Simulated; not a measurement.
Reaction (ligand exchange at the Si–C bond): `O[SiH2]C(F)Cl` + `C=C[SiH](O)O` → `C=C[SiH](O)O[SiH2]O` + `FCCl`

Isolated molecules relaxed with PBE0-D4/def2-TZVP; ΔE leaves out vibrations. CCSD(T)/CBS is the MP2 limit (def2-TZVPP, def2-QZVPP) plus CCSD(T) − MP2 in def2-TZVPP, frozen cores. This one scheme is used for every species. Functionals use def2-TZVPP. Each species was taken in one conformer, which may not be the lowest.

Problem. Is it downhill or uphill in electronic energy at CCSD(T)/CBS, and by how much? (Estimate.)

Solution. The calculation gave: Downhill: ΔE = -142.1 kJ/mol.

Problem. What do these levels give: PBE0, HF/def2-TZVPP, MP2/def2-TZVPP, SCS-MP2/def2-TZVPP, CCSD/def2-TZVPP, MP2/CBS(def2)? (Best estimate.)

Solution. The program gave: PBE0 -132.9, HF/def2-TZVPP -162.6, MP2/def2-TZVPP -145.6, SCS-MP2/def2-TZVPP -148.0, CCSD/def2-TZVPP -146.9, MP2/CBS(def2) -143.9 kJ/mol.

Largest T1 diagnostic among the species: 0.012.

The D4 term adds −4.3 kJ/mol with B3LYP and −2.9 kJ/mol with PBE0; it sums over pairs of atoms, weighted by their polarisabilities, and B3LYP, whose exchange is more repulsive, gets the larger term. In def2-TZVPP, CCSD(T) changes the Hartree–Fock value by +18.7 kJ/mol (the triples alone add +3.0 kJ/mol) and MP2 changes it by +17.0 kJ/mol.

B3LYP here is the variant with VWN-RPA as its local correlation; programs differ in this.

Wall-clock times of runs on species here (5 to 15 atoms): PBE0-D4/def2-TZVPP single point (4 runs), 0.6 to 6.5 s each on 2 to 4 threads, plus one NVIDIA H100 GPU for one of the runs; PBE0-D4/def2-TZVP vibrational analysis (2 runs), 9.5 s to 2.1 min each on 4 threads. They ran on various AMD EPYC and Arm Neoverse processors. The hosts and some GPUs were shared, so the times are rough. The program was a development build.
